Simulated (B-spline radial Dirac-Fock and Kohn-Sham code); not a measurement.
**Magnetic form factor of the 5f shell of Md³⁺**

System: mendelevium as Md³⁺, configuration [Rn] 5f11 6d1 (not the ground configuration).

The computed values come from a radial atomic solver: Dirac-Fock densities. ⟨j_K⟩ is the integral of the 5f radial density with the spherical Bessel function j_K(4πsr), s = sin θ/λ.

```tsv
s (Å⁻¹)	⟨j0⟩	⟨j2⟩	⟨j4⟩	⟨j6⟩
0	1.0000	0.0000	0.0000	0.0000
0.05	0.9784	0.0086	0.0000	0.0000
0.1	0.9168	0.0326	0.0005	0.0000
0.15	0.8236	0.0673	0.0023	0.0001
0.2	0.7101	0.1067	0.0065	0.0003
0.25	0.5882	0.1447	0.0136	0.0010
0.3	0.4679	0.1769	0.0235	0.0023
0.35	0.3569	0.2004	0.0357	0.0046
0.4	0.2597	0.2143	0.0492	0.0079
0.45	0.1785	0.2187	0.0630	0.0123
0.5	0.1136	0.2150	0.0760	0.0176
0.6	0.0277	0.1892	0.0970	0.0300
0.7	-0.0125	0.1503	0.1088	0.0429
0.8	-0.0232	0.1090	0.1110	0.0543
0.9	-0.0179	0.0718	0.1053	0.0628
1	-0.0061	0.0421	0.0942	0.0678
1.1	0.0066	0.0206	0.0799	0.0694
1.2	0.0171	0.0066	0.0647	0.0679
1.4	0.0283	-0.0044	0.0367	0.0583
1.6	0.0281	-0.0026	0.0164	0.0443
```

Radial moments of the shell: ⟨r²⟩ = 1.185, ⟨r⁴⟩ = 2.669, ⟨r⁶⟩ = 10.79 in powers of bohr.
